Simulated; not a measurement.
Reactions of C₂H₈AlB (`B[CH2][AlH][CH3]`).

Computed with an electronic-structure code on PBE0-D4/def2-TZVP structures; ΔE is electronic, products minus reactants. CCSD(T)/CBS is the MP2 limit (def2-TZVPP, def2-QZVPP) plus CCSD(T) − MP2 in def2-TZVPP, frozen cores. This one scheme is used for every species, atoms too. No spin–orbit coupling; open shells (•) take unrestricted orbitals. Spin–orbit coupling would lower the free atoms: a little for Al, B, C. Elements past krypton have def2 core potentials. Bonds to I, In, W are less sure, by a few kJ/mol each and by 10 to 20 or more in all where they break to atoms, as the def2 sets lack core-valence functions. One conformer a species, not always the lowest. Close contacts that the SMILES don't draw, and that count in the energies: I···B 2.50 Å in `BCI`; O···B 1.68 Å in `BCO`.

```
                                                                                               reaction  CCSD(T)/CBS(def2) (kJ/mol)
                                      `B[CH2][AlH][CH3]` + `N=C(F)S` → `B/N=C(/F)S` + `[CH3][AlH][CH3]`                           ?
                                                   `B[CH2][AlH][CH3]` + `OI` → `[CH3][AlH][OH]` + `BCI`                        -239
                                                            `B[CH2][AlH][CH3]` → Al• + B• + 2 C• + 8 H•                        4195
`B[CH2][AlH][CH3]` + `[OH][W]([OH])([OH])([OH])=[S]` → `C[O][W]([OH])([OH])([OH])=[S]` + `B[CH2][AlH2]`                           ?
                          `B[CH2][AlH][CH3]` + `C[O][InH][Cl]` → `C[O][In]([CH3])[Cl]` + `B[CH2][AlH2]`                          10
                                                         `B[CH2][AlH][CH3]` + H₂ → `B[CH2][AlH2]` + CH₄                         -21
                              `B[CH2][AlH][CH3]` + `C[Si](O)(O)O` → `BO[Si](C)(O)O` + `[CH3][AlH][CH3]`                         -91
                                        `B[CH2][AlH][CH3]` + `O[SiH2]O` → `[CH3][AlH][O][SiH2]O` + `BC`                        -127
                                                `B[CH2][AlH][CH3]` + `C#CO` → `C#[C][AlH][CH3]` + `BCO`                         -28
                                        `B[CH2][AlH][CH3]` + `BC(=C)Cl` → `B[C](=C)[AlH][CH3]` + `BCCl`                           ?
```

Problem. Fill in the missing values. (Estimate.)

Solution. The program gave: `B[CH2][AlH][CH3]` + `N=C(F)S` → `B/N=C(/F)S` + `[CH3][AlH][CH3]`: -66.3 kJ/mol; `B[CH2][AlH][CH3]` + `[OH][W]([OH])([OH])([OH])=[S]` → `C[O][W]([OH])([OH])([OH])=[S]` + `B[CH2][AlH2]`: +81.2 kJ/mol; `B[CH2][AlH][CH3]` + `BC(=C)Cl` → `B[C](=C)[AlH][CH3]` + `BCCl`: +54.6 kJ/mol.

Largest T1 diagnostic: 0.022, for `[OH][W]([OH])([OH])([OH])=[S]`.

Wall times of runs on species here (2 to 13 atoms): PBE0-D4/def2-TZVPP single point (25 runs), 0.05 to 8.5 s each on 2 to 4 threads, plus one NVIDIA H100 GPU for 3 of the runs; MP2/def2-QZVPP single point (19 runs), 4.9 to 26 s each on 2 to 4 threads, plus one NVIDIA H100 GPU for 3 of the runs; PBE0-D4/def2-TZVP relaxation (25 runs), 0.15 s to 2.5 min each on 2 to 4 threads, plus one NVIDIA H100 GPU for 3 of the runs; PBE0-D4/def2-TZVP vibrational analysis (22 runs), 0.15 s to 2.7 min each on 2 to 4 threads, plus one NVIDIA H100 GPU for 2 of the runs. They ran on various AMD EPYC and Arm Neoverse processors (where recorded). Some hosts and some GPUs were shared, so the times are rough. The program was a development build.
